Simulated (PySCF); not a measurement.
## From computed data to an observable: chemical shift, span and skew from a shielding tensor

dimethyl selenide (C2H6Se), SMILES C[Se]C. Atoms are numbered in the order given.

```xyz
9

C      1.4637     0.0000     0.8255
Se     0.0000     0.0000    -0.4777
C     -1.4637     0.0000     0.8255
H      1.4253     0.9075     1.4588
H      2.4092     0.0000     0.2506
H      1.4253    -0.9075     1.4588
H     -1.4253     0.9075     1.4588
H     -2.4092     0.0000     0.2506
H     -1.4253    -0.9075     1.4588
```
Charge 0, spin multiplicity 1.

The structure is a stationary point at PBE-D3(BJ)/def2-SVP.

GIAO shieldings from PBE/pcSseg-1 in PySCF, non-relativistic, no solvent. The symmetric part of the tensor of Se2 has the principal values 1369.5, 1406.2, 2079.0 ppm. Dimethyl selenide (Me2Se) is itself the ⁷⁷Se shift standard. Its reference value is σ = 1634.8 ppm at this level (PySCF, at its B3LYP-D3(BJ)/def2-TZVP geometry).

Question: Work out the isotropic shielding, the apparent ⁷⁷Se shift against this reference value, the span and the skew. What does the apparent shift mean here?

Answer: 
σ(iso) = (σ11 + σ22 + σ33)/3 = 1618.2 ppm. δ = σ(ref) − σ(iso) = 1634.8 − (1618.2) = 16.6 ppm. This is no real chemical shift: the molecule is the standard, whose shift is 0 by definition. The difference comes from the two geometries, so sample and reference should be optimised at the same level.
Span Ω = σ33 − σ11 = 709.5 ppm. Skew κ = 3(σ(iso) − σ22)/Ω = 0.90. Tumbling in solution averages the tensor to σ(iso); in a static solid the shielding alone would spread this spin-1/2 line over Ω.
